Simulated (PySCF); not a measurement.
Assignment exercise: C5H11O2PS

Molfile (atoms numbered from 1):
```
C5H11O2PS
     RDKit          3D

 20 20  0  0  0  0  0  0  0  0999 V2000
    1.5861   -0.0464   -0.9983 O   0  0  0  0  0  0  0  0  0  0  0  0
    0.5077    0.0080    0.0559 P   0  0  0  0  0  5  0  0  0  0  0  0
    1.2329   -0.6331    1.6149 C   0  0  0  0  0  0  0  0  0  0  0  0
    2.0774   -1.6786    1.2458 O   0  0  0  0  0  0  0  0  0  0  0  0
   -0.1796    1.6714    0.3131 C   0  0  0  0  0  0  0  0  0  0  0  0
   -0.8639    2.1420   -0.9691 C   0  0  0  0  0  0  0  0  0  0  0  0
   -2.3420    1.1803   -1.4069 S   0  0  0  0  0  0  0  0  0  0  0  0
   -1.5923   -0.4598   -1.6376 C   0  0  0  0  0  0  0  0  0  0  0  0
   -0.9420   -1.0072   -0.3718 C   0  0  0  0  0  0  0  0  0  0  0  0
    1.7615    0.2055    2.1158 H   0  0  0  0  0  0  0  0  0  0  0  0
    0.4607   -1.0004    2.3104 H   0  0  0  0  0  0  0  0  0  0  0  0
    2.4757   -1.4055    0.3995 H   0  0  0  0  0  0  0  0  0  0  0  0
   -0.8852    1.6678    1.1602 H   0  0  0  0  0  0  0  0  0  0  0  0
    0.6674    2.3330    0.5613 H   0  0  0  0  0  0  0  0  0  0  0  0
   -0.1467    2.1184   -1.8055 H   0  0  0  0  0  0  0  0  0  0  0  0
   -1.2183    3.1783   -0.8646 H   0  0  0  0  0  0  0  0  0  0  0  0
   -2.4180   -1.1073   -1.9689 H   0  0  0  0  0  0  0  0  0  0  0  0
   -0.8529   -0.4181   -2.4537 H   0  0  0  0  0  0  0  0  0  0  0  0
   -0.5617   -2.0303   -0.5295 H   0  0  0  0  0  0  0  0  0  0  0  0
   -1.6585   -1.0235    0.4653 H   0  0  0  0  0  0  0  0  0  0  0  0
  1  2  2  0
  2  3  1  0
  3  4  1  0
  2  5  1  0
  5  6  1  0
  6  7  1  0
  7  8  1  0
  8  9  1  0
  9  2  1  0
  3 10  1  0
  3 11  1  0
  4 12  1  0
  5 13  1  0
  5 14  1  0
  6 15  1  0
  6 16  1  0
  8 17  1  0
  8 18  1  0
  9 19  1  0
  9 20  1  0
M  END
```

No solvent model, averaged over atoms made equivalent by symmetry, fast rotation or ring inversion, no relativistic terms, a single conformation. σ from GIAO-B97-2/pcSseg-1; geometry: PBE0-D3(BJ)/def2-SVP; PySCF.

References, each an isolated molecule treated in the same way: ¹³C (183.69 ppm) and ¹H (31.38 ppm) vs TMS.

**Question.** Assign these signals to the numbered atoms. ¹³C{¹H} NMR (computed): δ 60.2, 30.3, 29.5.

**Answer.** 
60.2 → C3, sp3 CH2 bonded to O and P: deshielded by the electronegative neighbour
30.3 → C5/C9, sp3 CH2 bonded to P
29.5 → C6/C8, sp3 CH2 bonded to S

C5/C9 and C6/C8 lie closer than the usual error of such a calculation, so a measured spectrum could show them in the other order.

**Question.** Assign these signals to the numbered atoms. ¹H NMR (600 MHz, computed): δ 3.42 (m, 2H), 3.39 (m, 2H), 2.52 (br s, 1H), 2.41 (m, 2H), 1.83 (m, 2H), 1.22 (m, 2H).

**Answer.** 
3.42 → H15/H18, hydrogen on an sp3 CH2 bonded to S
3.39 → H10/H11, hydrogen on an sp3 CH2 bonded to O and P: its carbon carries O, an electronegative neighbour
2.52 → H12, hydrogen on an alcohol oxygen: exchangeable; this is the value without hydrogen bonding to other molecules
2.41 → H16/H17, hydrogen on an sp3 CH2 bonded to S
1.83 → H14/H19, hydrogen on an sp3 CH2 bonded to P
1.22 → H13/H20, hydrogen on an sp3 CH2 bonded to P

H15/H18 and H10/H11; H12 and H16/H17 lie closer than the usual error of such a calculation, so a measured spectrum could show them in the other order.

OH and NH positions are those of a molecule without intermolecular hydrogen bonds; in solution they move with solvent, concentration and temperature, and exchange usually removes their couplings. Splittings by ³¹P in the carbon and heteronuclear signals aren't shown, as no couplings were computed. Shifts are as computed. Against solution values, carbons near 30 ppm lie about +1 ppm off and those near 130 ppm about +2 ppm. Of 1211 compounds with measured shifts, 218 miss one by over three times the rms of a fit or turn the order of signals round; such compounds aren't used in these exercises. Multiplicities follow the n + 1 count of equivalent neighbours, as no J values were calculated; m marks all less simple cases, F and P coupling included.

The B97-2/pcSseg-1 NMR shielding run behind this (20 atoms in its input) needed 76 s of wall time on one thread (processor not recorded).
